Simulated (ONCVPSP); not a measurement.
# Scattering properties, ONCV potential for Co (Z = 27)

Co (Z = 27), optimised norm-conserving Vanderbilt (ONCV), made with ONCVPSP 4.0.1 (PBE, fully relativistic). Core [Ne] 3s2, reference 3p6 3d7 4s2. Waves: 4s: rc 2.20 bohr, ncon 3, nbas 6, qcut 3 1/bohr, 2 projectors, debl 1.8 Ha; 3p: rc 1.10 bohr, ncon 4, nbas 7, qcut 13.3 1/bohr, 2 projectors, debl 3.4 Ha; 3d: rc 1.60 bohr, ncon 4, nbas 8, qcut 9 1/bohr, 3 projectors, debl 3.3 Ha. Local part: polynomial inside 0.80 bohr (lpopt 5, dvloc0 0 Ha). Core correction: Teter function, fcfact 1.75, rcfact 1.7.

Open shells are filled in proportion to 2j + 1.

The phase is arctan(r·R′/R) of the radial function R(r), unwrapped; energies in Ha, scanned from -4 to 5 Ha. A pole is an energy at which the radial function vanishes at the test radius. The pseudo phase is shifted by a multiple of π to meet the all-electron one at the reference energy, and phase errors are pseudo minus all-electron; the curves can meet again beyond the range given. Levels narrower than the energy grid can be missing from the lists of poles.

```csv
channel,radius (bohr),reference energy (Ha),"poles, all-electron","poles, pseudo",unbroken range about the reference energy with phases within 0.05 rad,phase error 1 Ha above the reference energy (rad)
s,2.23,-0.20,"-3.75, 1.34",1.34,-3.7 to 3.1,-0.000
p3/2,1.12,-2.39,-0.61,-0.61,the whole range,-0.000
p1/2,1.12,-2.46,-0.74,-0.74,the whole range,-0.000
d5/2,1.63,-0.30,0.12,0.12,the whole range,-0.000
d3/2,1.63,-0.31,0.11,0.11,the whole range,-0.000
```

Note: ghosts flagged at negative energy: s at -165.9 eV; GHOST(+) flags only above 600 eV. A true bound ghost makes a file unfit for plane-wave use.

Phases in the p1/2 channel:

```
E (Ha)  all-electron  pseudo
 -3.98         0.017   0.017
 -3.50        -0.524  -0.524
 -3.02        -0.940  -0.940
 -2.54        -1.192  -1.192
 -2.06        -1.346  -1.346
 -1.58        -1.450  -1.450
 -1.10        -1.525  -1.525
 -0.62        -1.585  -1.585
 -0.14        -1.635  -1.635
  0.34        -1.680  -1.680
  0.82        -1.723  -1.723
  1.30        -1.766  -1.766
  1.78        -1.811  -1.811
  2.26        -1.861  -1.861
  2.74        -1.920  -1.920
  3.22        -1.991  -1.991
  3.70        -2.083  -2.083
  4.18        -2.207  -2.207
  4.66        -2.381  -2.382
```

Time and hardware: the ONCVPSP run behind this needed 9.3 s (wall time) on one thread (processor not recorded).
